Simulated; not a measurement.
Problem. Predict a relaxed structure of [closo-1-(CN)B8H7]2- (CH7B8N²⁻), charge -2, singlet, at PBE0-D4/def2-SVPD.

Solution. 
```tsv
atom	x (Å)	y (Å)	z (Å)
B1	-0.2002	1.0975	-0.6259
B2	1.2024	0.8583	0.1442
B3	-0.6801	-1.1030	1.1955
B4	-0.0527	-1.7559	-0.1502
B5	-0.3166	0.5719	1.0985
B6	0.6614	-0.4457	-0.9990
B7	-1.1276	-0.3222	-0.3695
B8	1.0478	-0.7060	0.8310
C9	-0.6674	2.3196	-1.4363
N10	-1.0150	3.2519	-2.0502
H11	2.1736	1.5795	0.2472
H12	-1.2818	-1.6001	2.1305
H13	-0.0288	-2.9038	-0.5567
H14	-0.6762	1.3228	1.9912
H15	1.2163	-0.6463	-2.0676
H16	-2.2417	-0.3745	-0.8637
H17	1.9865	-1.1438	1.4810
```
Point group Cs (tolerance 0.1 Å). This is one stationary point.

A multiply charged anion in the gas phase is held together partly by the finite basis. The highest occupied level of the charge -2 singlet lies above zero (up to 2.48 eV). The electron is either unbound and held by the finite basis, or the level is raised by self-interaction error.

Timing: the PBE0-D4/def2-SVPD relaxation behind this (17 atoms in its input) took 31 s on 4 threads of Intel Xeon Platinum 8581C. Command: `dft run in.yaml --threads 4 --pin off --events-out ev --progress --plain --max-ram 4787MiB`. The host was shared, and the program was a development build.
